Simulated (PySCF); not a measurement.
PySCF was given this input:
```python
from pyscf import gto, scf, dft

mol = gto.M(
    atom='''
C     1.219304   -0.012559   -0.151920
C    -0.050356    0.420887    0.136223
H     1.396419   -1.020277   -0.484940
H     2.071795    0.634233   -0.055479
H    -0.172892    1.445064    0.467704
C    -1.174911   -0.358483    0.031830
H    -2.150568    0.024173    0.268577
H    -1.108971   -1.382263   -0.292658
''',
    basis='3-21g',
    charge=0,
    spin=1,
    verbose=4,
)

mf = dft.UKS(mol)
mf.xc = 'pbe'
mf.kernel()
```

Problem. Give the number of basis functions at the level PBE/3-21G (PySCF).

Solution. 37

Problem. Estimate the HOMO energy that PBE/3-21G returns for this input.

Solution. -4.28 eV

Problem. Estimate the Mulliken (on the basis functions themselves) charges in atom order that PBE/3-21G returns for this input.

Solution. C1 -0.39, C2 -0.23, H3 0.20, H4 0.20, H5 0.20, C6 -0.39, H7 0.20, H8 0.20

Problem. What is the computed total energy (PBE/3-21G)?

Solution. -116.444935 Ha

These values belong to the state on which the SCF converged, which isn't shown to be the lowest.
